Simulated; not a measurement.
A geometry optimisation was started from the structure below. BeF, multiplicity 2.

```xyz
2

Be    -0.3340    -0.3543    -0.5102
F      0.3340     0.3543     0.5102
```
Charge 0, spin multiplicity 2.

Method: r2SCAN/def2-TZVP, unrestricted.

After 5 energy evaluations the energy has fallen by 1.99 kJ/mol and the intended bonds are there. The end point (C∞v): minimum.

Final geometry:
Distances (Å): Be1–F2 1.374.

No other multiplicity that converged ends lower. At the end point <S²> = 0.75. Bonds are judged by distance (1.2 times the sum of covalent radii, 1.32 for bridging hydrogen, 1.5 where pieces are held stiffly; atoms across a flat four-ring of two O, N, S or halogen bridges, and doubly bridged s-block atoms, are not joined).
